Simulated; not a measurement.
Reaction (redistribution): `C[S][Zn][NH2]` + `NB(O)O` → `C[S][Zn][OH]` + `NB(N)O`

Isolated molecules relaxed with PBE0-D4/def2-TZVP; ΔE leaves out vibrations. CCSD(T)/CBS is the MP2 limit (def2-TZVPP, def2-QZVPP) plus CCSD(T) − MP2 in def2-TZVPP, frozen cores. This one scheme is used for every species. Scalar relativity is left out up to krypton. One conformer a species, not always the lowest.

| species | CCSD(T)/CBS(def2) energy (Eh) |
| --- | --- |
| `C[S][Zn][NH2]` | -2271.95901 |
| `NB(O)O` | -232.41034 |
| `C[S][Zn][OH]` | -2291.83851 |
| `NB(N)O` | -212.52640 |

Task: Work out ΔE.

Result: ΔE = (-2291.83851) + (-212.52640) − (-2271.95901) − (-232.41034) = 0.00444 Eh = +2.8 kcal/mol.

Largest T1 diagnostic among the species: 0.015.

Wall times of runs on species here: PBE0-D4/def2-TZVP vibrational analysis (3 runs), 1.8 to 2.7 min each. They ran on 2 to 4 threads of Arm Neoverse V1 (where recorded). Some shared hosts; development build.
